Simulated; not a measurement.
The calcium ion Ca3+, configuration [Ne] 3s2 3p5. Method: scalar-relativistic Kohn-Sham, PBE, spin-polarised, spherical densities, finite nucleus; open shells are filled with parallel spins first; Fermi nuclear charge, rms radius 3.4776 fm; computed with a radial shooting solver on a logarithmic mesh with Libxc functionals.

Normalised radial functions P(r) = r R(r), r in bohr:

r,2p up,3s down,3p up
0.004009,0.0042,0.0712,0.0015
0.005056,0.0065,0.0876,0.0023
0.006377,0.0101,0.1072,0.0036
0.008106,0.0159,0.1311,0.0057
0.01022,0.0246,0.1578,0.0088
0.01289,0.0379,0.1875,0.0135
0.01639,0.0589,0.2203,0.0210
0.02067,0.0893,0.2519,0.0319
0.02607,0.1342,0.2800,0.0479
0.03314,0.2018,0.2995,0.0719
0.04179,0.2944,0.3015,0.1048
0.0527,0.4210,0.2777,0.1494
0.067,0.5936,0.2155,0.2096
0.08449,0.8018,0.1114,0.2808
0.1066,1.0425,-0.0363,0.3602
0.1355,1.3026,-0.2213,0.4390
0.1708,1.5258,-0.3990,0.4919
0.2154,1.6689,-0.5240,0.4943
0.2739,1.6774,-0.5331,0.4116
0.3454,1.5220,-0.3764,0.2275
0.4356,1.2233,-0.0534,-0.0557
0.5537,0.8360,0.3870,-0.4096
0.6983,0.4835,0.7878,-0.7329
0.8806,0.2260,1.0261,-0.9456
1.119,0.0778,1.0150,-0.9737
1.412,0.0198,0.7897,-0.8163
1.78,0.0033,0.4832,-0.5561
2.263,0.0003,0.2201,-0.2942
2.854,0.0000,0.0749,-0.1209
3.6,0.0000,0.0172,-0.0353

2p up: eigenvalue -370.68 eV, 0 radial nodes, <r> = 0.327 bohr, 90 % of the charge inside 0.540 bohr. 3s down: eigenvalue -78.572 eV, 2 radial nodes at r = 0.101, 0.449 bohr, <r> = 1.13 bohr, 90 % of the charge inside 1.68 bohr. 3p up: eigenvalue -60.313 eV, 1 radial node at r = 0.418 bohr, <r> = 1.20 bohr, 90 % of the charge inside 1.83 bohr.

Run time: the calculation behind this took 0.11 s (wall time) on one thread (processor not recorded).
